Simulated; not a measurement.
Start from `C[S][Al]([OH])[SiH3]` and change one atom or group to get `C[S][Al]([F])[SiH3]`.

PBE0-D4/def2-TZVP geometries, multiplicity 1. Each molecule was computed in one conformer, which needn't be the lowest.

```csv
property,`C[S][Al]([OH])[SiH3]`
HOMO energy (PBE/def2-TZVPP) / eV,-5.96
HOMO–LUMO gap (PBE/def2-TZVPP) / eV,4.18
LUMO energy (PBE/def2-TZVPP) / eV,-1.78
HOMO energy (PBE0/def2-TZVPP) / eV,-7.15
size of the dipole moment (B3LYP/def2-TZVPP) / D,0.97
HOMO energy (ωB97M-V/def2-TZVPP) / eV,-9.33
```

**Question.** What does the change do to each property? (An estimate is asked.)

**Answer.** The program gave:
| property | `C[S][Al]([F])[SiH3]` | shift |
| --- | --- | --- |
| HOMO energy (PBE/def2-TZVPP) / eV | -6.22 | -0.26 |
| HOMO–LUMO gap (PBE/def2-TZVPP) / eV | 4.07 | -0.11 |
| LUMO energy (PBE/def2-TZVPP) / eV | -2.14 | -0.36 |
| HOMO energy (PBE0/def2-TZVPP) / eV | -7.38 | -0.23 |
| size of the dipole moment (B3LYP/def2-TZVPP) / D | 2.67 | 1.70 |
| HOMO energy (ωB97M-V/def2-TZVPP) / eV | -9.55 | -0.22 |

With PBE0 the HOMO falls by 0.23 eV and the LUMO falls by 0.37 eV, so the gap narrows by about 0.14 eV. PBE moves the HOMO by -0.26 eV and ωB97M-V by -0.22 eV. Dipoles are sizes alone; their direction can turn.

B3LYP here is the variant with VWN-RPA as its local correlation; programs differ in this.

Positive LUMOs are unbound, so they and the gaps depend on the basis.

Wall-clock times of runs on species here (11 to 12 atoms): PBE0-D4/def2-TZVPP single point (2 runs), 3.9 to 4 s each; wB97M-V/def2-TZVPP single point (2 runs), 13 to 15 s each; PBE0-D4/def2-TZVP relaxation (2 runs), 25 to 48 s each. They ran on 4 threads of Arm Neoverse V1 or Arm Neoverse V2. The hosts were shared, and the program was a development build.
